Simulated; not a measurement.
Molecule: C$_{3}$H$_{9}$GeI, net charge 0, singlet state. 
Coordinates optimised at B3LYP-D3(BJ)/def2-TZVP:
```xyz
14

C      1.7225    -1.1719    -1.3632
Ge     0.1412    -0.0534    -1.0611
C     -1.4842    -0.8576    -1.8056
C      0.4077     1.7851    -1.6869
I     -0.1974     0.0747     1.4836
H      1.9096    -1.2577    -2.4353
H      2.5934    -0.7265    -0.8849
H      1.5627    -2.1664    -0.9496
H     -2.3501    -0.2420    -1.5669
H     -1.3897    -0.9343    -2.8904
H     -1.6338    -1.8531    -1.3906
H      1.2828     2.2210    -1.2076
H     -0.4642     2.3922    -1.4486
H      0.5568     1.7848    -2.7683
```
Charge 0, spin multiplicity 1.

Property: atomisation energy (electronic, to ground-state atoms), in kcal/mol. Correlated levels leave the core frozen unless marked. UHF or UKS for open shells. No spin-orbit coupling. The frozen core is the preceding noble-gas configuration, with the filled d and f shells of earlier blocks. In def2 rows, elements after Kr have scalar-relativistic effective core potentials. STO-3G rows are all-electron and non-relativistic. The coupled-cluster limit lacks core correlation, which all-electron functionals hold. CBS(X,Y): correlation extrapolated as X^-3; Hartree-Fock from the larger set.

| level | program | atomisation energy (kcal/mol) |
|---|---|---|
| PBE/def2-TZVPD | unnamed code | … |
| BLYP-D3(BJ)/def2-TZVPD | unnamed code + dftd3 | 1179.4 |
| B3LYP-D3(BJ)/def2-TZVPD | unnamed code + dftd3 | 1190.3 |
| PBE0/def2-QZVPP | unnamed code | 1188.7 |
| r2SCAN0-D4/def2-TZVPD | unnamed code + dftd4 | … |
| B2PLYP-D4/def2-TZVPD | unnamed code + dftd4 | … |
| RPA@PBE/def2-TZVPP | unnamed code | … |
| SCS-MP2/STO-3G | unnamed code | 1312.0 |
| SCS-MP2/def2-QZVPPD | unnamed code | 1188.5 |
| CCSD(T)/CBS(def2-TZVPPD,def2-QZVPPD) | unnamed code | 1190.5 |

Problem. Complete the blanks.

Solution. 
- PBE/def2-TZVPD, atomisation energy (kcal/mol): 1195.9
- r2SCAN0-D4/def2-TZVPD, atomisation energy (kcal/mol): 1185.6
- B2PLYP-D4/def2-TZVPD, atomisation energy (kcal/mol): 1177.0
- RPA@PBE/def2-TZVPP, atomisation energy (kcal/mol): 1115.2
